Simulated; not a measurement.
**Worked example: CHBrClF + C3H4F2 → CHBrF2 + C3H4ClF**

Species: CHBrClF (bromochlorofluoromethane) `FC(Cl)Br`, singlet; C3H4F2 `C/C(F)=C/F`, singlet; CHBrF2 (bromodifluoromethane) `FC(F)Br`, singlet; C3H4ClF `C/C(Cl)=C/F`, singlet. The partners trade Cl for F; both sit on C, so the bond types are kept.

Shapes, held fixed at every level: PBE0-D4/def2-TZVP. Programs: an electronic-structure code. Electronic energies: no zero-point or thermal term.

At CCSD(T)/def2-TZVPP; 1 Eh = 2625.50 kJ/mol:

| species | energy (Eh) |
| --- | --- |
| CHBrClF | -3170.795606 |
| C3H4F2 | -315.952631 |
| CHBrF2 | -2810.816010 |
| C3H4ClF | -675.947341 |

Q: Work out ΔE of the reaction at this level.

A: 
1. Products less reactants: (-2810.816010) + (-675.947341) − [(-3170.795606) + (-315.952631)] = -0.015114 Eh = -39.7 kJ/mol.

Other levels give -43.2 (MP2/def2-TZVPP) to -35.6 kJ/mol (PBE-D4/def2-TZVPP). No measured value is set beside it here. Relativity is left out for Br. Outer-core shells of Br are correlated, in sets that cover them unevenly.

Cost: 22 timed runs behind this (inputs of 5 to 9 atoms) took 1.1 s to 2 min of wall time each (median 5.5 s), on 2 to 4 threads of Arm Neoverse V1 (where recorded). Some hosts were shared, so the times are rough. The program was a development build.
